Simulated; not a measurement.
Cost and result for the atomization energy of C3H9BO (`CB(C)CO`) (14 atoms, 13 bonds).

Cartesian coordinates in Å:
```
C -0.561 0.481 -1.338
B 0.192 0.057 -0.029
C 1.672 0.490 0.237
C -0.543 -0.799 1.057
O -1.857 -1.263 0.796
H -1.394 1.150 -1.081
H 0.057 1.003 -2.070
H -1.023 -0.386 -1.824
H 2.071 0.210 1.214
H 1.791 1.572 0.107
H 2.314 0.040 -0.532
H -0.518 -0.221 2.000
H 0.077 -1.681 1.274
H -2.277 -0.651 0.188
```

Charge 0, multiplicity 1. The structure was optimised at the PBE0-D4/def2-TZVP level. It is one conformer, not always the lowest. Program: an electronic-structure code. All runs use 4 threads of an Arm Neoverse N1 on a shared host. Times are those of one run each, without the atoms' runs, and a repeat can differ threefold. Electronic energies, without spin–orbit coupling; frozen cores. CCSD(T)/CBS adds CCSD(T) − MP2 in def2-TZVPP to the MP2 limit, and its time is that of the two runs behind it. T1 = 0.010. B3LYP takes the VWN-RPA correlation (the form of Gaussian; ORCA's B3LYP/G).

CCSD(T)/CBS is a level of theory with its own doubt, some kJ/mol a heavy atom from the limit and from the frozen cores, so smaller differences don't rank the functionals.

| level | functions | wall time | atomization (kcal/mol) | difference from CCSD(T)/CBS | per bond |
| --- | --- | --- | --- | --- | --- |
| PBE-D4/def2-TZVPP (with forces) | 281 | 4.4 s | 1321.1 | 26.6 | 2.0 |
| PBE0-D4/def2-TZVPP | 281 | 4.8 s | 1303.7 | 9.2 | 0.7 |
| r2SCAN-D4/def2-TZVPP (with forces) | 281 | 8 s | 1302.7 | 8.2 | 0.6 |
| B3LYP-D4/def2-TZVPP (with forces) | 281 | 8 s | 1299.1 | 4.6 | 0.4 |
| B2PLYP/def2-TZVPP | 281 | 9.5 s | 1285.5 | -9.0 | -0.7 |
| ωB97X-V/def2-TZVPP | 281 | 13 s | 1297.9 | 3.4 | 0.3 |
| ωB97M-V/def2-TZVPP (with forces) | 281 | 20 s | 1301.7 | 7.2 | 0.6 |
| MP2/def2-QZVPP | 555 | 49 s | 1298.4 | 3.9 | 0.3 |
| CCSD(T)/def2-TZVPP | 281 | 6.5 min | 1266.3 | -28.2 | -2.2 |
| CCSD(T)/CBS(def2) | – | 7.3 min | 1294.5 | 0.0 | 0.0 |

The D4 term adds +8.6 kcal/mol with B3LYP and +4.6 kcal/mol with PBE0; it sums over pairs of atoms, weighted by their polarisabilities, and B3LYP, whose exchange is more repulsive, gets the larger term. In def2-TZVPP, CCSD(T) changes the Hartree–Fock value by +290.3 kcal/mol (the triples alone add +15.1 kcal/mol) and MP2 changes it by +305.8 kcal/mol; breaking electron pairs costs correlation energy, which Hartree–Fock lacks. From PBE to PBE0 (25 % exact exchange), in def2-TZVPP and without D4, the atomization energy moves by −16.5 kcal/mol: exact exchange takes away binding that semilocal exchange gives to molecules.
